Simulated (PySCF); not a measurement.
C₂H₆AlF, charge -1, doublet, geometry from GFN2-xTB (such geometries of metal compounds can be far from the true shape) (a state made from the parent by changing its charge; the spin is typed, not shown lowest).

Input for PySCF:
```python
from pyscf import gto, scf, solvent

mol = gto.M(
    atom='''
Al   -0.274809   -0.385043   -0.347635
C     1.802152   -0.097398   -0.572622
H     2.374450   -0.971389   -0.230934
H     2.230775    0.765561   -0.042569
H     2.076123    0.038916   -1.629618
C    -0.562821   -0.496060    1.738474
H    -1.629865   -0.585800    1.991943
H    -0.190781    0.357361    2.323822
H    -0.082352   -1.385531    2.169900
F    -0.960202    1.149688   -0.784267
''',
    basis='6-31g',
    charge=-1,
    spin=1,
    verbose=4,
)

mf = scf.UHF(mol)
mf = mf.PCM()
mf.with_solvent.method = 'IEF-PCM'
mf.with_solvent.eps = 46.826
mf.kernel()
```

Question: Give the total energy at the level HF/6-31G, IEF-PCM(dimethylsulfoxide) in PySCF.

Answer: -420.6519 Eh

Question: What is the computed Mulliken (on the basis functions themselves) charges in atom order (HF/6-31G, IEF-PCM(dimethylsulfoxide))?

Answer: Al1 0.86, C2 -0.89, H3 0.11, H4 0.11, H5 0.11, C6 -0.89, H7 0.11, H8 0.11, H9 0.11, F10 -0.73

Question: Estimate the HOMO energy that HF/6-31G, IEF-PCM(dimethylsulfoxide) returns for this input.

Answer: -6.04 eV

Question: Estimate the nuclear repulsion energy that HF/6-31G, IEF-PCM(dimethylsulfoxide) returns for this input.

Answer: 147.8782 Eh

These values belong to the state on which the SCF converged, which isn't shown to be the lowest.
